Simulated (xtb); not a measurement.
xtb input:

```bash
xtb mol.xyz --gfn 2 --ohess tight --chrg 0 --uhf 2
```
mol.xyz:
```
2

K     -1.08085343    -0.73979890    -0.90176011
I      1.09666285     0.73975093     0.92670114
```

Task: The input sets KI as a triplet, an excited state (the ground state is the ionic singlet). Which total energy does the run end on?

Result: -3.94781 Eh (GFN2-xTB). In the optimisation the triplet moves apart into a loosely bound pair of nearly neutral K and I atoms (charges ±0.01 e).
